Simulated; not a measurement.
Vertical singlet–triplet gap (eV) of eight compounds of closed-shell metals: PBE beside CAM-B3LYP, computed with an electronic-structure code for isolated molecules in the bases named; differences from unrounded values. The eight are the first of their class met in an unordered collection, after screening for sound electronic states; none was chosen by its value. Functionals give these values as differences of separate SCF runs (ΔSCF), EOM-CCSD as a root; each molecule has one DFT geometry for both levels.

| molecule | basis | CAM-B3LYP | PBE | difference |
|---|---|---|---|---|
| Ga(H)2(Me)(PH3) (CH₈GaP), SMILES P.[CH3][GaH2] (of its parts, which are bonded in the computed structure), neutral, multiplicity 1 | def2-SVPD | 6.53 | 5.74 | -0.79 |
| Mg(Me)(SMe) (C₂H₆MgS), SMILES C[S][Mg][CH3] | def2-SVPD | 4.40 | 3.83 | -0.57 |
| Al(OH)(PH2)2 (AlH₅OP₂), SMILES [OH][Al]([PH2])[PH2] | def2-SVPD | 4.56 | 4.04 | -0.53 |
| C2H6AlCl, SMILES C[CH2][AlH][Cl] | def2-SVPD | 5.18 | 4.47 | -0.70 |
| AlF2H3OSi, SMILES [F][Al]([F])[O][SiH3] | def2-SVPD | 6.84 | 5.84 | -1.00 |
| Be(SeH)(GeH3) (BeGeH4Se), SMILES [GeH3][Be][SeH] | def2-SVPD | 4.57 | 3.95 | -0.62 |
| Al(Cl)(OH)(SMe) (CH₄AlClOS), SMILES [Cl][Al]([OH])[S]C | def2-SVPD | 5.22 | 4.79 | -0.43 |
| Ga(F)2(Cl)(NH3) (ClF2GaH3N), SMILES N.[F][Ga]([F])[Cl] (of its parts, which are bonded in the computed structure), neutral, multiplicity 1 | def2-SVPD | 7.15 | 6.34 | -0.81 |

PBE lies below CAM-B3LYP in 8 and above it in 0 of the eight; the mean signed difference is -0.68 and the largest -1.00 eV.
